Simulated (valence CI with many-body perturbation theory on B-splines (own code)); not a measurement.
# Which ion has this spectrum?

A relativistic CI+MBPT calculation for an atom or ion with 71 electrons gives these levels (eV):

| J | Parity | E | g |
| --- | --- | --- | --- |
| 3/2 | even | 0.000 | 0.74 |
| 5/2 | even | 19.719 | 1.06 |
| 3/2 | even | 21.202 | 1.17 |
| 7/2 | even | 22.624 | 1.04 |
| 9/2 | even | 22.680 | 1.04 |
| 1/2 | even | 22.687 | 1.81 |
| 5/2 | even | 28.874 | 1.23 |
| 7/2 | even | 41.915 | 1.13 |
| 9/2 | even | 43.334 | 1.14 |
| 3/2 | even | 44.384 | 1.11 |
| 1/2 | even | 45.176 | 1.52 |
| 5/2 | even | 45.391 | 1.32 |
| 11/2 | even | 45.942 | 1.09 |
| 5/2 | even | 47.951 | 1.09 |

The energies are calculated, and their last digits are not significant.

Task: Which is it?
A. Db34+
B. Rf33+
C. Lr32+
D. No31+

Result: D. No31+, ground level (5d3/2^3) J=3/2.

Run time: the run behind this needed 54 s (wall time) on one thread of Intel Xeon at 2.3 GHz. The host was shared, so the time is rough.
